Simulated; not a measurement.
Reactions of `N=C[SiH](N)F`.

Gas-phase electronic energies from the program, PBE0-D4/def2-TZVP geometries. CCSD(T)/CBS adds triple-zeta CCSD(T) − MP2 to the extrapolated MP2 energy (def2 sets, frozen cores). This one scheme is used for every species. Double bonds are as drawn, so ΔE can hold a change between cis and trans. Functionals use def2-TZVPP. Elements past krypton have def2 core potentials. For Br, Te outer-core shells are correlated without core-valence functions, which leaves a few kJ/mol of doubt a bond. Scalar relativity is left out up to krypton. One conformer a species, not always the lowest.

| reaction | PBE-D4 (eV) | B2PLYP (eV) | r2SCAN-D4 (eV) | CCSD(T)/CBS(def2) (eV) |
| --- | --- | --- | --- | --- |
| `N=C[SiH](N)F` + `[OH][AlH2]` → `N=C[O][AlH2]` + `N[SiH2]F` | 0.09 | 0.09 | 0.08 | 0.19 |
| `N=C[SiH](N)F` + NH₃ → `N[SiH](N)F` + `C=N` | -0.69 | -0.82 | -0.79 | -0.80 |
| `N=C[SiH](N)F` + `C[Te][SiH2]O` → `C[Te][SiH](N)F` + `N=C[SiH2]O` | -0.02 | 0.00 | -0.02 | -0.02 |
| `N=C[SiH](N)F` + `B1CO1` → `N=C[SiH2]F` + `NB1CO1` | -0.33 | -0.28 | -0.29 | -0.22 |
| `N=C[SiH](N)F` + `CO[SiH](N)F` → `N[Si@@H](F)O[Si@@H](N)F` + `CC=N` | -2.09 | -2.25 | -2.26 | -2.27 |
| `N=C[SiH](N)F` + `N[SiH](O)O` → `N[Si@H](F)O[Si@@H](N)O` + `C=N` | -1.31 | -1.49 | -1.47 | -1.49 |
| `N=C[SiH](N)F` + HBr → `N[SiH](F)Br` + `C=N` | -1.03 | -1.09 | -1.09 | -1.10 |
| `N=C[SiH](N)F` + `N[SiH2]O[SiH](N)O` → `N[Si@H](F)O[Si@@H](N)O` + `N=C[SiH2]N` | -0.01 | -0.07 | -0.05 | -0.06 |
| `N=C[SiH](N)F` + `C/C([SiH3])=C\F` → `N=C[SiH2]N` + `F/C=C(\[SiH3])CF` | 2.47 | 2.60 | 2.58 | 2.64 |
| `N=C[SiH](N)F` + `N[SiH](N)O` → `N[Si@H](O)N[Si@@H](N)F` + `C=N` | -0.90 | -0.94 | -0.97 | -0.97 |

Largest T1 diagnostic: 0.016, for `B1CO1`.

Wall-clock times of runs on species here (2 to 15 atoms): PBE-D4/def2-TZVPP single point (26 runs), 0.55 to 13 s each on 2 to 4 threads, plus one NVIDIA H100 GPU for 3 of the runs; PBE0-D4/def2-TZVP vibrational analysis (18 runs), 3.5 s to 2.7 min each on 2 to 4 threads. They ran on various AMD EPYC and Arm Neoverse processors (where recorded). Some hosts and some GPUs were shared, and the program was a development build.
